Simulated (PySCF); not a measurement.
Values are calculated unless marked as measured or tabulated.
# Si2GeH8NO2

Si2GeH8NO2 is a small molecule (built as: Si site whose three back bonds go to OSiH3, GeH3, OH; end group NH), neutral, doublet. The structure, one conformer, was relaxed in the gas phase by PBE0-D3(BJ)/def2-SVP. No frequency run checks that it is a minimum.

SMILES: [NH][Si](O)([GeH3])O[SiH3]

```xyz
14

Si   -0.756    0.119    0.406
O     0.576   -0.782    0.790
Si    2.229   -0.582    0.885
Ge   -1.090    0.164   -1.956
O    -2.053   -0.563    1.184
N    -0.441    1.784    0.785
H     2.734    0.154   -0.310
H     2.839   -1.941    0.927
H     2.593    0.164    2.125
H    -2.289    1.056   -2.325
H     0.159    0.694   -2.681
H    -1.376   -1.266   -2.457
H    -1.867   -1.379    1.660
H    -1.266    2.363    0.982
```
Atom numbers follow the order of the file, from 1.

EPR values by unrestricted B3LYP, IGLO-III on N O Si, def2-TZVP-core on Ge, pcH-1 on H (-core: s and p functions uncontracted, three tight s functions added).

Problem. Predict g and the largest hyperfine couplings. Where does the spin sit?

Solution. g = 2.0016, 2.0040, 2.0087. The spin sits on N6 (94 %, bonded to 1 Si + 1 H) by Mulliken populations.
| atom | isotope | isotropic (MHz) | dipolar, principal values (MHz) |
| --- | --- | --- | --- |
| N6 | 14N | 25.2 | -39.3, -38.6, 77.9 |
| H14 | 1H | -53.9 | -48.3, -8.0, 56.2 |
| H12 | 1H | 53.4 | -1.4, 0.0, 1.5 |
| Si1 | 29Si | 25.9 | -5.4, 0.6, 4.8 |
| Ge4 | 73Ge | -22.2 | -6.9, 3.1, 3.8 |
| O2 | 17O | -8.5 | -2.8, 1.3, 1.6 |

Problem. How do the isotropic couplings move with BHandHLYP?

Solution. N6 25.2 to 34.5 MHz, H14 -53.9 to -64.2 MHz, H12 53.4 to 41.0 MHz, Si1 25.9 to 39.6 MHz.

Hyperfine couplings lack scalar relativity, which matters from Cu on.

The 2 runs behind this took 5.5 min in all, one thread each of Intel Xeon 6975P-C on a shared host, launched as `OMP_NUM_THREADS=1 python cluster_run.py task.json out`.
